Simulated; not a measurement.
Ideal-gas functions of AlFH2Se, SMILES `[F][AlH][SeH]` at 400 K and 1 bar, from a frequency run at PBE0-D4/def2-TZVP.

Molar mass 126.96 g/mol, point group Cs (symmetry number 1), electronic degeneracy 1, moments of inertia 23.296, 225.197, 248.493 u Å². Harmonic wavenumbers (cm⁻¹, unscaled): 159, 251, 389, 459, 578, 652, 848, 1983, 2438.

Use S(trans) = R[1.5 ln M + 2.5 ln T − 1.1517]; rotational temperatures θ = 24.2544 K / I; S(rot) = R[ln(√π/σ · √(T³/θAθBθC)) + 1.5]; for each mode x = 1.438777 ν̃/T, S = R[x/(eˣ − 1) − ln(1 − e⁻ˣ)] and H = RT x/(eˣ − 1); 1 cm⁻¹ = 0.0119627 kJ/mol; R = 8.31446 J/(mol·K).

Task: By hand: the entropy, in J/(mol·K).

Result: Translation 175.4. Rotation: θ = 1.0411, 0.1077, 0.0976 K, giving 110.7. Vibration, mode by mode: 13.07, 9.44, 6.17, 5.03, 3.58, 2.90, 1.66, 0.05, 0.01, in all 41.9. Electronic 0.0. Sum 328.0 J/(mol·K).

Task: By hand: H − E and G − E in kJ/mol, counted from the electronic energy.

Result: Zero-point energy ½ × 7757 × 0.0119627 = 46.4; thermal vibration 9.7; translation, rotation and pV give 4 RT = 13.3. H − E = 69.4 kJ/mol, and G − E = 69.4 − 400 × 328.0/1000 = -61.8 kJ/mol.

Vibration gives 13 % of the entropy. The sum counts one conformer and one mirror image; others add a mixing term.

Wall times of runs on this molecule (5 atoms): PBE0-D4/def2-TZVP relaxation, 12 s; PBE0-D4/def2-TZVP vibrational analysis, 35 s. They ran on 2 threads of AMD EPYC 7R13. The hosts were shared, and the program was a development build.
